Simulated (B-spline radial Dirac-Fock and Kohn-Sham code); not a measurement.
## Form factor and incoherent scattering function of Tc³⁺

System: technetium as Tc³⁺ in the configuration [Kr] 4d4, inside a Watson sphere of charge -3 and radius 3 Å (a model of the Madelung potential; inside it an electron's potential energy is raised by 14.4 eV).

Level of theory: Dirac-Fock densities; a radial finite-basis atomic code. f₀ is the Fourier transform of the spherical electron density, S the Waller-Hartree incoherent function, and s = sin θ/λ. The electron scattering factor follows from the Mott-Bethe formula f_e = 0.023934 Å⁻¹·(Z − f₀)/s².

| s (Å⁻¹) | f₀ | S | f_e (Å) |
| --- | --- | --- | --- |
| 0 | 40.000 | 0.000 | – |
| 0.05 | 39.526 | 0.510 | 33.260 |
| 0.1 | 38.192 | 1.855 | 11.509 |
| 0.15 | 36.225 | 3.632 | 7.206 |
| 0.2 | 33.912 | 5.490 | 5.438 |
| 0.25 | 31.512 | 7.260 | 4.399 |
| 0.3 | 29.211 | 8.911 | 3.667 |
| 0.35 | 27.117 | 10.461 | 3.103 |
| 0.4 | 25.271 | 11.925 | 2.652 |
| 0.45 | 23.671 | 13.304 | 2.285 |
| 0.5 | 22.287 | 14.589 | 1.983 |
| 0.6 | 20.012 | 16.849 | 1.528 |
| 0.7 | 18.145 | 18.721 | 1.214 |
| 0.8 | 16.483 | 20.304 | 0.992 |
| 0.9 | 14.933 | 21.703 | 0.829 |
| 1 | 13.475 | 22.978 | 0.707 |
| 1.1 | 12.125 | 24.157 | 0.611 |
| 1.2 | 10.909 | 25.249 | 0.533 |
| 1.4 | 8.927 | 27.185 | 0.416 |
| 1.6 | 7.528 | 28.819 | 0.332 |
| 1.8 | 6.588 | 30.189 | 0.269 |
| 2 | 5.952 | 31.336 | 0.222 |
| 2.5 | 4.937 | 33.501 | 0.146 |
| 3 | 4.119 | 35.018 | 0.103 |
| 3.5 | 3.356 | 36.115 | 0.077 |
| 4 | 2.708 | 36.905 | 0.060 |
| 5 | 1.846 | 37.888 | 0.039 |
| 6 | 1.419 | 38.450 | 0.028 |

f₀ starts at the number of electrons, 40, and has fallen to half at s ≈ 0.60 Å⁻¹. The sum of ⟨r²⟩ over the electrons is 26.16 bohr². For an ion f_e diverges as s goes to zero, because of the net charge.

Values without a named source are computed, but for edge energies of neutral atoms, which are taken from tables.
